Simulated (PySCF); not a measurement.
A GIAO shielding run with PySCF (density fitting, non-relativistic, gas phase) on SMILES COC[SiH2][SiH2]C=O, C₃H₁₀O₂Si₂:

```
$ OMP_NUM_THREADS=1 python probes_run.py task.json out

{"job": {"kind": "nmr", "xc": "PBE0", "basis": "pcSseg-1"}, "charge": 0, "multiplicity": 1}
C      0.397918     1.908848    -1.093970
O      0.470719     0.893926    -0.126931
C      1.263859    -0.217204    -0.519875
Si     0.992730    -1.460654     0.908157
Si    -1.211181    -0.959990     1.411722
C     -1.886242    -0.200987    -0.217271
O     -1.772931    -0.748099    -1.287789
H      1.396702     2.291033    -1.336242
H     -0.072766     1.540258    -2.013570
H     -0.203933     2.710604    -0.669071
H      0.905647    -0.609103    -1.480107
H      2.304545     0.096848    -0.661077
H      1.337341    -2.804136     0.423028
H      1.962119    -1.148625     1.968247
H     -1.458371     0.040153     2.457718
H     -2.062325    -2.118078     1.720009
H     -2.370828     0.797234    -0.173538
```

Hardware: 1 thread of an Arm Neoverse N1, shared host. The job also computes population analyses, field gradients.

Task: How large is the calculation?

Result: 72 electrons, 183 basis functions and 997 auxiliary functions.

Task: How long does it take, and how much memory does it need?

Result: 45 s of wall time, with 14 SCF cycles and 5 response iterations; peak memory 0.88 GiB. Times on a shared host scatter by some tens of per cent.
